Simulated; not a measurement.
Program: an electronic-structure code.

A structure relaxed at PBE0-D4/def2-TZVP, charge 0, multiplicity 1:

```xyz
12

C    -0.360   -1.724   -0.778
Si   -1.280   -0.338    0.029
Cl   -1.102   -0.517    2.073
S    -0.589    1.591   -0.608
Si    1.211    1.725    0.484
F     2.057    0.384    0.334
Cl    2.284    3.254   -0.319
H    -0.773   -2.684   -0.457
H     0.698   -1.688   -0.512
H    -0.450   -1.646   -1.864
H    -2.721   -0.331   -0.302
H     1.024    1.973    1.920
```

Give its formula and SMILES.

CH5Cl2FSSi2, `C[Si@@H](Cl)S[Si@@H](F)Cl`.

Summarise the bond lengths by kind.

1 × C–Si 1.849 Å; 3 × C–H 1.091 to 1.093 Å; 2 × Cl–Si 2.033 to 2.059 Å; 2 × S–Si 2.110 to 2.146 Å; 2 × H–Si 1.470 to 1.480 Å; 1 × F–Si 1.592 Å.

Wall time of a run on this molecule (12 atoms): PBE0-D4/def2-TZVP relaxation, 25 s. It ran on one NVIDIA H100 GPU, with 2 threads of AMD EPYC 7R13. The host and GPU were shared, and the program was a development build.
